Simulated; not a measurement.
# Ligand exchange: SiH3Br + AuCl → SiH3Cl + AuBr

Species: SiH3Br `[SiH3]Br`, singlet; AuCl (gold monochloride), singlet; SiH3Cl (chlorosilane) `[SiH3]Cl`, singlet; AuBr (bromogold), singlet. The partners trade Br for Cl: Si–Br and Au–Cl bonds give way to Si–Cl and Au–Br.

Shapes, held fixed at every level: PBE0-D4/def2-TZVP. Programs: an electronic-structure code. The zero-point and thermal change to 298 K, harmonic and unscaled (PBE0-D4/def2-TZVP), is +0.6 kJ/mol.

| level | kind | ΔH(298 K) (kJ/mol) | less CCSD(T)/def2-TZVPP | core time (sum over the molecules) |
| --- | --- | --- | --- | --- |
| SPW92/def2-TZVPP | LDA | -35.9 | +4.6 | 7.6 s |
| B3LYP-D4/def2-TZVPP | global hybrid | -39.6 | +0.9 | 12 s |
| PBE0-D4/def2-TZVPP | global hybrid | -38.2 | +2.3 | 9 s |
| wB97X-V/def2-TZVPP | range-separated hybrid | -38.2 | +2.3 | 25 s |
| MP2/def2-SVP | perturbation theory | -45.0 | -4.5 | – |
| CCSD(T)/def2-SVP | coupled cluster or CI | -41.0 | -0.5 | 8.6 s |
| CCSD/def2-TZVPP | coupled cluster or CI | -41.1 | -0.6 | – |
| CCSD(T)/def2-TZVPP | coupled cluster or CI | -40.5 | 0.0 | 45 s |

The highest level, CCSD(T)/def2-TZVPP, gives ΔH(298 K) = -40.5 kJ/mol; the levels span -45.0 to -35.9. The column of differences is taken from that level and isn't an error. No measured value is set beside it here. T1 is large for AuCl, so single-reference values are less sure there. For atoms past krypton def2 sets carry core potentials with scalar relativity. Relativity is left out for Br unless named. Correlated rows may include outer-core shells of Au, Br, which these sets cover unevenly. Core time is wall time times threads, on shared x86 and Arm servers, and rough.

Time and hardware: 22 timed runs behind this (inputs of 2 to 5 atoms) took 0.35 to 20 s of wall time each (median 1.4 s), on 2 to 4 threads of AMD EPYC 7R13 or Arm Neoverse V1 (where recorded). For example: PBE0-D4/def2-TZVPP single point (3 runs), 0.75 to 1.1 s each; PBE0-D4/def2-TZVP vibrational analysis (4 runs), 8.5 to 20 s each. The times give a sense of scale, and aren't a controlled comparison. Some hosts were shared, and the program was a development build.
